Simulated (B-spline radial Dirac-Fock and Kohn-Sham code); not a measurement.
# Magnetic form factor of the 5d shell of Am²¹⁺

System: the Am²¹⁺ ion in the configuration [Xe] 4f14 5d6.

These are calculated numbers from a radial B-spline solver; the model is Dirac-Fock orbitals of the configuration average with a finite nucleus. ⟨j_K⟩ is the integral of the 5d radial density with the spherical Bessel function j_K(4πsr), s = sin θ/λ.

| s (Å⁻¹) | ⟨j0⟩ | ⟨j2⟩ | ⟨j4⟩ |
| --- | --- | --- | --- |
| 0 | 1.0000 | 0.0000 | 0.0000 |
| 0.05 | 0.9886 | 0.0046 | 0.0000 |
| 0.06 | 0.9836 | 0.0065 | 0.0000 |
| 0.07 | 0.9777 | 0.0089 | 0.0000 |
| 0.08 | 0.9710 | 0.0115 | 0.0000 |
| 0.1 | 0.9550 | 0.0179 | 0.0001 |
| 0.12 | 0.9357 | 0.0254 | 0.0002 |
| 0.15 | 0.9011 | 0.0388 | 0.0005 |
| 0.18 | 0.8603 | 0.0544 | 0.0011 |
| 0.22 | 0.7975 | 0.0777 | 0.0024 |
| 0.26 | 0.7272 | 0.1030 | 0.0044 |
| 0.32 | 0.6127 | 0.1417 | 0.0094 |
| 0.39 | 0.4745 | 0.1835 | 0.0185 |
| 0.47 | 0.3242 | 0.2204 | 0.0335 |
| 0.57 | 0.1665 | 0.2429 | 0.0579 |
| 0.68 | 0.0463 | 0.2351 | 0.0873 |
| 0.83 | -0.0280 | 0.1823 | 0.1206 |
| 1 | -0.0261 | 0.1005 | 0.1346 |
| 1.22 | 0.0211 | 0.0193 | 0.1123 |
| 1.47 | 0.0516 | -0.0111 | 0.0606 |

Radial moments of the shell: ⟨r²⟩ = 0.6226, ⟨r⁴⟩ = 0.5441, ⟨r⁶⟩ = 0.6159 in powers of bohr.
